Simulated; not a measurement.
The hassium ion Hs2+, 106 electrons, occupied as [Rn] 5f14 6d5 7s1 (the NIST ground configuration). All-electron calculation, Dirac Kohn-Sham, XLYP, spin-unpolarised, spherical densities, finite nucleus; open shells fill j = l - 1/2 first; Fermi nuclear charge, rms radius 5.97 fm (estimated from 0.836 A^(1/3) + 0.57 fm). Program: a radial shooting solver on a logarithmic mesh with Libxc functionals.

Normalised radial functions P(r) = r R(r) (large component), r in bohr:

```
   r/bohr * 6p3/2 (the largest magnitude, 1.03, reaches the edge; | marks zero)
 0.001419                             *
 0.001679                             *
  0.00197                             *
 0.002312                             *
 0.002713                             *
 0.003183                             *
 0.003736                             |*
 0.004384                             |*
 0.005145                             |*
 0.006037                             |*
 0.007085                             | *
 0.008314                             | *
 0.009757                             |  *
  0.01145                             |  *
  0.01344                             |   *
  0.01577                             |   *
   0.0185                             |    *
  0.02189                             |    *
  0.02569                             |    *
  0.03014                             |    *
  0.03537                             |   *
  0.04151                             |  *
  0.04871                             |*
  0.05717                           * |
  0.06709                         *   |
  0.07873                      *      |
  0.09239                      *      |
   0.1084                       *     |
   0.1272                          *  |
   0.1493                             | *
   0.1752                             |      *
   0.2056                             |         *
   0.2413                             |        *
   0.2854                             |    *
   0.3349                          *  |
   0.3931                   *         |
   0.4613               *             |
   0.5413                *            |
   0.6352                        *    |
   0.7454                             |     *
   0.8748                             |                *
    1.027                             |                       *
    1.205                             |                          *
    1.414                             |                        *
    1.659                             |                   *
    1.947                             |             *
    2.285                             |        *
    2.681                             |    *
    3.146                             | *
    3.722                             |*
    4.368                             *
    5.125                             *
    6.015                             *
    7.058                             *
    8.283                             *
     9.72                             *
    11.41                             *
```

6p3/2: eigenvalue -59.055 eV, 4 radial nodes at r = 0.0509, 0.142, 0.316, 0.686 bohr, <r> = 1.36 bohr, 90 % of the charge inside 1.95 bohr.

Timing: the calculation behind this took 0.24 s on one thread (processor not recorded).
